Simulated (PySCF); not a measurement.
A PySCF script (with the pyscf-properties extension) for the NMR shieldings of `Bc1cs[se]cc[se]1`, C4H5BSSe2, on a GFN2-xTB geometry:

```python
import basis_set_exchange as bse
import numpy as np
from pyscf import gto, dft
from pyscf.prop import nmr

atoms = """
B    -2.460968   -1.122117    0.154722
C    -1.180998   -0.257641    0.161851
C    -1.236459    1.053237   -0.137159
S     0.034062    2.261114   -0.158431
Se    1.532431    1.456132   -1.540162
C     2.558705    0.384643   -0.350219
C     2.077812   -0.562196    0.449699
Se    0.353147   -1.273401    0.765600
H    -3.470771   -0.646002   -0.183846
H    -2.400078   -2.239276    0.493166
H    -2.200758    1.492350   -0.351104
H     3.621755    0.576937   -0.395670
H     2.767731   -1.123292    1.073824
"""
names = dict.fromkeys(["B", "C", "S", "Se", "H"], "pcSseg-1")
basis = {el: gto.basis.parse(bse.get_basis(n, elements=[el], fmt="nwchem")) for el, n in names.items()}
mol = gto.M(atom=atoms, basis=basis, charge=0, verbose=0)
mf = dft.RKS(mol, xc="PBE0")
mf.grids.level = 2
mf.grids.alignment = dft.numint.BLKSIZE   # the property module wants whole blocks of grid points
mf.conv_tol = 1e-9
mf.kernel()

calc = nmr.RKS(mf)   # GIAO
C = mf.mo_coeff
Co = C[:, mf.mo_occ > 0]
resp = mf.gen_response(singlet=True, hermi=2)
def vind(x):   # induced exchange potential for any number of trial vectors
    d = np.einsum("pi,xij,qj->xpq", C, 2 * x.reshape(-1, C.shape[1], Co.shape[1]), Co, optimize=True)
    return np.einsum("xpq,pi,qj->xij", resp(d - d.transpose(0, 2, 1)), C, Co, optimize=True).ravel()
mo1, _ = nmr.rhf.solve_mo1(calc, with_cphf=vind)
sigma = calc.kernel(mo1)
for i, s in enumerate(sigma):   # ppm
    w = np.linalg.eigvalsh((s + s.T) / 2)
    print("%2d %-2s iso %8.1f  s11 %8.1f  s22 %8.1f  s33 %8.1f" % (i, mol.atom_pure_symbol(i), w.mean(), *w))
```

Problem. Give the expected output.

Solution. 
```
 0 B  iso     31.0  s11    -21.4  s22     -5.9  s33    120.5
 1 C  iso     17.3  s11    -80.2  s22     10.9  s33    121.2
 2 C  iso      5.3  s11   -114.3  s22      2.9  s33    127.2
 3 S  iso    299.2  s11    -36.1  s22    296.2  s33    637.6
 4 Se iso    981.6  s11     31.3  s22   1026.1  s33   1887.3
 5 C  iso     39.9  s11    -89.0  s22     58.5  s33    150.1
 6 C  iso     34.2  s11    -79.0  s22     55.9  s33    125.7
 7 Se iso   1186.2  s11    973.7  s22   1095.5  s33   1489.4
 8 H  iso     24.8  s11     19.8  s22     26.4  s33     28.1
 9 H  iso     25.1  s11     18.6  s22     26.0  s33     30.8
10 H  iso     22.9  s11     19.1  s22     22.2  s33     27.3
11 H  iso     23.8  s11     19.7  s22     24.6  s33     27.1
12 H  iso     24.5  s11     20.4  s22     25.1  s33     28.0
```

These numbers come from an equivalent density-fitted implementation of the same equations, which agrees with the script to about 0.01 ppm for H and up to a few tenths of a ppm for heavy atoms, so last digits may differ.

Relativistic effects, spin–orbit coupling among them, are left out; they matter for Se and for the light atoms bonded to it.

Size and cost of the density-fitted run: 216 basis functions, 63 s wall time on 1 thread of an Arm Neoverse V1, shared host; peak memory 0.96 GiB.
